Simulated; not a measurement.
Reactions of CH6GeSSi (`[GeH3][SiH]1CS1`).

Computed with an electronic-structure code on PBE0-D4/def2-TZVP structures; ΔE is electronic, products minus reactants. CBS: MP2 limit from def2 TZ/QZ plus the TZ coupled-cluster correction, frozen cores. Elements past krypton have def2 core potentials. For Ge, I, In outer-core shells are correlated without core-valence functions, which leaves a few kJ/mol of doubt a bond. Scalar relativity is left out up to krypton. One conformer a species, not always the lowest.

Problem. Order these by ΔE at CCSD(T)/CBS, lowest first. (Estimate.)
A. `[GeH3][SiH]1CS1` + `CC(F)F` → `F[CH](F)[GeH3]` + `C[SiH]1CS1`
B. `[GeH3][SiH]1CS1` + `[OH][InH][F]` → `[F][InH][GeH3]` + `O[SiH]1CS1`
C. `[GeH3][SiH]1CS1` + `[SiH3]S` → `C1[SiH2]S1` + `S[SiH2][GeH3]`
D. `[GeH3][SiH]1CS1` + `N#[C][GeH3]` → `N#C[SiH]1CS1` + digermane
E. `[GeH3][SiH]1CS1` + acetic acid → `O=C(O)[CH2][GeH3]` + `C1[SiH2]S1`
F. `[GeH3][SiH]1CS1` + `NCCN` → `N[SiH]1CS1` + `NC[CH2][GeH3]`
G. `[GeH3][SiH]1CS1` + CH₃NH₂ → `C[NH][GeH3]` + `C1[SiH2]S1`
H. `[GeH3][SiH]1CS1` + `F[CH2][AlH][I]` → `I[SiH]1CS1` + `F[CH2][AlH][GeH3]`

Solution. B (-104.6 kJ/mol), F (-95.3 kJ/mol), D (-16.7 kJ/mol), C (+5.8 kJ/mol), G (+26.1 kJ/mol), E (+35.0 kJ/mol), A (+44.7 kJ/mol), H (+64.6 kJ/mol).

Largest T1 diagnostic: 0.017, for `[OH][InH][F]`.

Wall-clock times of runs on species here (5 to 13 atoms): PBE0-D4/def2-TZVP relaxation (23 runs), 4.4 s to 1.7 min each; PBE0-D4/def2-TZVP vibrational analysis (18 runs), 25 s to 4.6 min each. They ran on 2 to 4 threads of various AMD EPYC and Arm Neoverse processors (where recorded). Some hosts were shared, so the times are rough. The program was a development build.
